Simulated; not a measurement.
Values are calculated unless marked as measured or tabulated.
Problem. The mean radii <r> (bohr) of the occupied orbitals of an atom or ion are listed with their occupations. Code: a radial shooting solver on a logarithmic mesh with Libxc functionals. Model: Dirac Kohn-Sham, PBE, spin-unpolarised, spherical densities, point nucleus.

orbital  occ.      <r>
1s1/2       2  0.01138
2s1/2       2  0.04689
2p1/2       2  0.03730
2p3/2       4  0.04918
3s1/2       2   0.1231
3p1/2       2   0.1149
3p3/2       4   0.1361
3d3/2       4   0.1165
3d5/2       6   0.1225
4s1/2       2   0.2651
4p1/2       2   0.2619
4p3/2       4   0.3018
4d3/2       4   0.2947
4d5/2       6   0.3059
4f5/2       6   0.2873
4f7/2       8   0.2926
5s1/2       2   0.5351
5p1/2       2   0.5500
5p3/2       4   0.6332
5d3/2       4   0.6871
5d5/2       6   0.7149
6s1/2       2    1.165
6p1/2       2    1.282
6p3/2       3    1.528
5f5/2       6   0.9573
5f7/2       8   0.9861
6f5/2       1    4.381

Name the element and its charge. Open shells, if any, fill j = l - 1/2 first.

Solution. Z = 103, lawrencium, charge +3: Lr3+ in [Hg] 5f14 6p5 6f1. The 1s radius gives Z: for a bare nucleus <r> = (2 gamma + 1)/(2Z) with gamma = sqrt(1 - (Z/c)^2), 0.01126 bohr for Z = 103, and screening makes it slightly larger (0.01138 here). The occupations add up to 100, and the charge is Z minus that.

Run time: the run behind this took 0.23 s (wall time) on one thread (processor not recorded).
